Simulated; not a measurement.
Isolated molecules relaxed with PBE0-D4/def2-TZVP; ΔE leaves out vibrations. CCSD(T)/CBS adds triple-zeta CCSD(T) − MP2 to the extrapolated MP2 energy (def2 sets, frozen cores). Functionals use def2-TZVPP. One conformer a species, not always the lowest.

Consider the ligand exchange at the Si–N bond: `OC(=S)N[SiH3]` + `N1[SiH2]P1` → `[SiH3]N1[SiH2]P1` + `NC(O)=S`.

(1) Is it downhill or uphill in electronic energy at CCSD(T)/CBS, and by how much? (Estimate.)

(2) What do these levels give: PBE-D4, ωB97X-V, ωB97M-V, PBE, r2SCAN, PBE0, HF/def2-TZVPP, MP2/def2-TZVPP, HF/def2-QZVPP, HF/CBS(def2), MP2/CBS(def2), CCSD/CBS(def2)? (Estimate.)

Largest T1 diagnostic among the species: 0.016.

## Answers

(1) The calculation gave: Downhill: ΔE = -17.5 kJ/mol.

(2) The program gave: PBE-D4 -16.2, ωB97X-V -19.5, ωB97M-V -18.0, PBE -15.8, r2SCAN -18.6, PBE0 -18.7, HF/def2-TZVPP -31.2, MP2/def2-TZVPP -19.8, HF/def2-QZVPP -31.7, HF/CBS(def2) -31.8, MP2/CBS(def2) -19.3, CCSD/CBS(def2) -19.7 kJ/mol.

In def2-TZVPP, CCSD(T) changes the Hartree–Fock value by +13.2 kJ/mol (the triples alone add +2.2 kJ/mol) and MP2 changes it by +11.4 kJ/mol.

Wall-clock times of runs on species here (7 to 10 atoms): PBE-D4/def2-TZVPP single point (4 runs), 2 to 3.8 s each; CCSD(T)/def2-TZVPP single point (4 runs), 20 s to 3.6 min each. They ran on 2 to 4 threads of Arm Neoverse V1 or Intel Xeon Platinum 8375C. The hosts were shared, and the program was a development build.
